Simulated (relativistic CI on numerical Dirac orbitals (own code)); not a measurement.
# One change at a time: Ts¹¹³⁺

Base calculation: Dirac-Coulomb-Breit CI, separate exchange-only KLI orbitals for each configuration, model QED (radiative potential, 1s self-energy scaled to tabulated hydrogen-like ionisation energies up to Z = 110 and extrapolated), unscaled Slater integrals.

Configuration list (outside the closed core 1s2): 2s², 2s2p, 2p², 2p3s, 2s3s, 2p3p, 2s3p, 2s3d, 2s4s, 2s4p, 2s4d, 2s4f, 3s², 3s3p, 3p². Levels of other configurations are missing.

Variants: (1) QED terms removed; (2) one mean potential for all configurations. Shifts of the energy above 2s² ¹S0, in eV, for the lowest level and the first level of each name with at least 55 % of one term (blank where a level changes its place among those of its configuration and J or its character, or is not in the variant):

| Level | Base | Δ(1) | Δ(2) |
| --- | --- | --- | --- |
| 2s² ¹S0 | 0.0 | 0.0 | 0.0 |
| 2s2p ³P°0 | 187.7 | +70.5 | +0.2 |
| 2s2p ³P°1 | 221.3 | +70.5 | +0.2 |
| 2p² ³P0 | 674.7 | +141.5 | +2.3 |
| 2s2p ³P°2 | 15093.2 | +88.8 | +0.2 |
| 2s2p ¹P°1 | 15277.8 | +89.0 | +0.2 |
| 2p² ³P1 | 15438.7 | +164.4 | +1.5 |
| 2p² ¹D2 | 15443.5 | +164.4 | +1.5 |
| 2p² ³P2 | 30432.0 | +183.0 | +0.9 |
| 2p² ¹S0 | 30567.0 | +183.1 | +0.9 |
| 2s3s ³S1 | 36217.3 | +86.9 | -1.8 |
| 2s3p ³P°1 | 36308.6 | +112.4 | -1.2 |
| 2s3s ¹S0 | 36310.3 | +88.9 | -1.1 |
| 2s3p ³P°0 | 36327.9 | +110.6 | -1.1 |

At this charge energies of transitions that change n are usually good to better than 1 %, and those within a shell (Δn = 0) to a few per cent.

Ionisation energy from the two ground configurations alone: base 61691.4 eV; QED terms removed 61818.1 eV.

LS names give the leading component of a level, which can be under half, so a name can repeat, a term be missing and a line seem to break the LS rules.

Run times: 3 timed runs behind this took 0.45 to 1.3 s of wall time each, on one thread (processor not recorded).
